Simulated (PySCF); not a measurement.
Compound: (H2Al-mu-Me)2, C₂H₁₀Al₂.
Cartesian coordinates in Å at the PBE0-D3(BJ)/def2-SVP level; atoms count from 1:
```
atom  x, y, z in Å
Al1    0.1076   -0.8223    0.9997
H2     0.2045   -0.2253    2.4675
H3     0.1176   -2.3787    0.6836
C4    -1.6787    0.0641    0.2360
Al5   -0.1128    0.7940   -1.0107
H6    -0.1354    2.3601   -0.7522
H7    -0.2125    0.1407   -2.4544
C8     1.6821   -0.0508   -0.2141
H9    -2.2570    0.1752   -0.7015
H10   -2.1064   -0.8796    0.6256
H11   -1.9890    0.8716    0.9145
H12    2.2457   -0.1521    0.7330
H13    2.0913    0.9060   -0.5924
H14    2.0236   -0.8468   -0.8912
```

Method: TDDFT PBE0/def2-SVPD, vertical, gas phase, core orbitals frozen in the response in PySCF.

```tsv
state	λ (nm)	E (eV)	f	main configurations (H = HOMO, L = LUMO)
S1	181.8	6.82	0.0000	H→L (95%)
S2	180.1	6.88	0.0004	H-1→L (94%)
S3	172.8	7.17	0.0005	H-1→L+1 (96%)
S4	172.2	7.20	0.106	H→L+1 (96%)
S5	168.0	7.38	0.0000	H→L+2 (93%)
S6	167.2	7.41	0.0000	H-2→L (98%)
S7	166.7	7.44	0.049	H-1→L+2 (90%)
S8	161.8	7.66	0.0020	H-2→L+1 (71%), H-3→L (24%)
S9	157.5	7.87	0.277	H-3→L (70%), H-2→L+1 (25%)
S10	155.4	7.98	0.0001	H-2→L+2 (81%), H-4→L (13%)
S11	154.3	8.04	0.0006	H→L+4 (70%), H-3→L+1 (14%)
S12	153.7	8.06	0.114	H-1→L+4 (78%)
S13	153.4	8.08	0.0015	H-3→L+1 (74%), H→L+3 (10%)
S14	153.0	8.10	0.0071	H→L+5 (41%), H→L+3 (31%)
S15	152.8	8.12	0.0075	H→L+5 (43%), H→L+3 (36%)
```

Triplets, Tamm–Dancoff:

```tsv
state	E (eV)	λ (nm)	main configurations (H = HOMO, L = LUMO)
T1	6.47	191.7	H→L (82%), H-1→L+5 (13%)
T2	6.49	191.1	H-1→L (81%), H→L+5 (14%)
T3	6.70	185.1	H→L+1 (76%), H→L+3 (10%), H-1→L+7 (8%)
T4	6.73	184.3	H-1→L+1 (74%), H-1→L+3 (11%), H→L+7 (9%)
```

The lowest singlet comes at 182 nm (658 kJ/mol) in the vacuum ultraviolet; it is dark (f under 0.0005); its leading configuration is HOMO→LUMO (95%). The most intense listed level is S9 at 7.87 eV (157 nm, f = 0.277), 1.05 eV above S1. Löwdin shares by element: HOMO aluminium 33%, hydrogen 28% or more (atoms not listed hold the other 39%); LUMO aluminium 31%, carbon 23% (atoms not listed hold the other 46%). The oscillator strengths of these states sum to 0.566; summed over the whole spectrum of an exact calculation they would give the number of electrons, 48 (Thomas–Reiche–Kuhn). Of the 15 states listed, 4 reach f = 0.01 and 5 stay under 0.0005. Weighted by f, the mean energy of these states is 7.75 eV. Only the lowest 15 singlets were computed, as vertical energies without vibronic structure.

The TDDFT PBE0/def2-SVPD run behind this (14 atoms in its input) took 23 s of wall time on one thread of Arm Neoverse V1, with a peak memory of 0.78 GiB. The host was shared, so the time is rough.
